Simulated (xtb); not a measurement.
xtb input (GFN2-xTB):

```bash
xtb mol.xyz --gfn 2 --ohess tight --chrg 0 --uhf 1
```
mol.xyz:
```
22

C     -1.85355551    -1.90826866     0.35787833
C     -1.13679937    -0.62736494     0.98633377
C     -0.52875004     0.25451355    -0.10994699
C      0.06019729     1.51159741     0.57454100
C      0.56954822     2.60210336    -0.40786929
C      0.48511223    -0.44907157    -1.08554560
C      1.72830502    -1.00801998    -0.39379980
H     -2.33044585    -2.43909020     1.20482189
H     -1.17772267    -2.58671512    -0.10487764
H     -2.59706158    -1.57476217    -0.30515537
H     -1.87450493    -0.12138512     1.55512752
H     -0.34481465    -1.00113202     1.61101978
H     -0.71500134     1.96077342     1.18544180
H      0.88845802     1.21977896     1.22114678
H      1.49387600     2.24288557    -0.98923697
H     -0.18252565     2.86046612    -1.18402001
H      0.85761802     3.47578740     0.14914994
H     -0.02209340    -1.23762436    -1.61237608
H      0.74394391     0.24601524    -1.90212368
H      2.32498694    -0.18998812     0.05334230
H      1.48050334    -1.71619708     0.39056110
H      2.31942900    -1.50292868    -1.12733647
```

End of the output:

```
   ------------------------------------------------------------------------

         :::::::::::::::::::::::::::::::::::::::::::::::::::::
         ::                  THERMODYNAMIC                  ::
         :::::::::::::::::::::::::::::::::::::::::::::::::::::
Note: The following floating-point exceptions are signalling: IEEE_UNDERFLOW_FLAG IEEE_DENORMAL
normal termination of xtb
         :: total free energy         -22.407682040656 Eh   ::
         ::.................................................::
         :: total energy              -22.573421114835 Eh   ::
         :: zero point energy           0.200771730770 Eh   ::
         :: G(RRHO) w/o ZPVE           -0.035032656591 Eh   ::
         :: G(RRHO) contrib.            0.165739074179 Eh   ::
         :::::::::::::::::::::::::::::::::::::::::::::::::::::

optimized geometry written to: xtbopt.xyz

           -------------------------------------------------
          | TOTAL ENERGY              -22.573421114835 Eh   |
          | TOTAL ENTHALPY            -22.361541407616 Eh   |
          | TOTAL FREE ENERGY         -22.407682040656 Eh   |
          | GRADIENT NORM               0.000245805171 Eh/α |
          | HOMO-LUMO GAP               9.930918500243 eV   |
           -------------------------------------------------

------------------------------------------------------------------------
------------------------------------------------------------------------
 total:
 SCF:
 ANC optimizer:
 analytical hessian:
```
